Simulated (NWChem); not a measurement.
```
          SMILES  formula  geometry optimised at
-  -------------  -------  ---------------------
A        B(Br)Br    BHBr2          PBE0/def2-SVP
B  [Br][BiH][Br]   BiHBr2          PBE0/def2-SVP
C  [Br][GaH][Br]   GaHBr2          PBE0/def2-SVP
D  [Br][SbH][Br]   SbHBr2          PBE0/def2-SVP
```

Task: Rank by lowest singlet excitation energy, lowest first, as NWChem gives it at PBE/def2-SVPD, TDA; def2 core potentials past Kr.

Result: B (3.56 eV), D (3.82 eV), A (4.36 eV), C (4.62 eV)
